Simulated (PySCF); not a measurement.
## Structure elucidation problem

Molecular formula: C5H6O2. Simulated spectra:

¹H NMR (500 MHz, computed): δ 8.33 (s, 1H), 6.36 (m, 1H), 6.05 (br s, 1H), 6.05 (m, 1H), 5.55 (m, 1H), 5.47 (br s, 1H).

¹³C{¹H} NMR (computed): δ 162.7, 157.9, 140.3, 122.5, 114.4.

One conformer, no solvent model, non-relativistic Hamiltonian. Shielding tensors at PBE0/pcSseg-1 (GIAO); GFN2-xTB geometry; PySCF 2.14.

References, each an isolated molecule treated in the same way: TMS for ¹H, ¹³C.

Question: Which candidate is it?
A. C=C=CC(=O)OC
B. COc1ccoc1
C. C=CC(=C)OC=O

Answer: C. 

The formula gives 3 degrees of unsaturation (no ring in the answer). 5 carbon signals for 5 carbons: no two carbons are equivalent. Carbon types of the structure: 1 × C, 2 × CH, 2 × CH2, which accounts for all hydrogens. δC 162.7: ester carbonyl carbon; it is a carbonyl in resonance with an O or N lone pair, the region of acids, esters and amides. δC 157.9: alkene carbon bearing oxygen; an sp2 carbon further deshielded by the attached heteroatom. δC 140.3: alkene CH; the olefinic region. δC 122.5: terminal =CH2 carbon; an sp2 carbon of a C=C bond. δC 114.4: β carbon of an enol-ether or enamine type C=C; the O or N lone pair pushes π density onto this β carbon and shields it.

The others: C=C=CC(=O)OC would give 3 signals for carbon-bound and other non-exchanging H, not 6; COc1ccoc1 would give 4 signals for carbon-bound and other non-exchanging H, not 6.

Shifts are as computed. Against solution values, carbons near 30 ppm lie about +3 ppm off and those near 130 ppm about +5 ppm (rms about the fit 2.1 ppm; single classes can miss by 10 ppm). Of 1328 compounds with measured shifts, 309 miss one by over three times the rms of a fit or turn the order of signals round; such compounds aren't used in these exercises. Signals without a measured value on file couldn't be tested in this way; 1H shifts scatter by 0.2 ppm about their fit, and single ones miss by 0.5 ppm. No couplings were computed; multiplicities are counted from neighbouring protons, with m where these are inequivalent, close in shift, in a saturated or five-membered ring or joined by F or P, and br s for small geminal =CH2 splittings.

Timing: 3 timed runs behind this (PBE0/pcSseg-1 NMR shielding; inputs of 13 atoms) took 12 to 17 s of wall time each, on one thread of Arm Neoverse V2 (where recorded). Some hosts were shared, so the times are rough.
